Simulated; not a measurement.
Reactions of `[CH3][SbH][OH]`.

Isolated molecules relaxed with PBE0-D4/def2-TZVP; ΔE leaves out vibrations. CCSD(T)/CBS is the MP2 limit (def2-TZVPP, def2-QZVPP) plus CCSD(T) − MP2 in def2-TZVPP, frozen cores. This one scheme is used for every species, atoms too. Functionals use def2-TZVPP. Open shells (•) are unrestricted, without spin–orbit coupling. Spin–orbit coupling would lower the free atoms: a little for C, O. def2 core potentials past Kr. Bonds to Sb are less sure, by a few kJ/mol each and by 10 to 20 or more in all where they break to atoms, as the def2 sets lack core-valence functions. Each species was taken in one conformer, which may not be the lowest.

```json
{"reaction": "`[CH3][SbH][OH]` + NH₃ → `[CH3][SbH][NH2]` + H₂O", "ωB97X-V (eV)": "0.25"}
{"reaction": "`[CH3][SbH][OH]` + NH₃ → `[NH2][SbH][OH]` + CH₄", "ωB97X-V (eV)": "-0.25"}
{"reaction": "`[CH3][SbH][OH]` + `C=N` → `C=[N][SbH][OH]` + CH₄", "ωB97X-V (eV)": "-0.30"}
{"reaction": "`[CH3][SbH][OH]` → `[OH]`• + `[CH3][SbH]`•", "ωB97X-V (eV)": "3.58"}
{"reaction": "`[CH3][SbH][OH]` + `FC1(S)CO1` → `CSC1(F)CO1` + `[OH][SbH2]`", "ωB97X-V (eV)": "0.26"}
{"reaction": "`[CH3][SbH][OH]` → C• + 5 H• + O• + Sb•", "ωB97X-V (eV)": "26.82"}
{"reaction": "`[CH3][SbH][OH]` + H₂S → `[CH3][SbH][SH]` + H₂O", "ωB97X-V (eV)": "-0.40"}
```

Task: Give the CCSD(T)/CBS values in the same order. (Estimate.)

Result: the program gave: 0.21, -0.20, -0.27, 3.70, 0.34, 26.83, -0.48 eV.

Largest T1 diagnostic: 0.015, for `C=[N][SbH][OH]`.

Wall-clock times of runs on species here (2 to 11 atoms): PBE0-D4/def2-TZVPP single point (15 runs), 0.2 to 4.1 s each; wB97X-V/def2-TZVPP single point (15 runs), 0.45 to 14 s each; PBE0-D4/def2-TZVP relaxation (15 runs), 0.6 to 43 s each; PBE0-D4/def2-TZVP vibrational analysis (15 runs), 0.8 s to 3.5 min each. They ran on 2 to 4 threads of various AMD EPYC and Arm Neoverse processors (where recorded). Some hosts were shared with other jobs. The program was a development build.
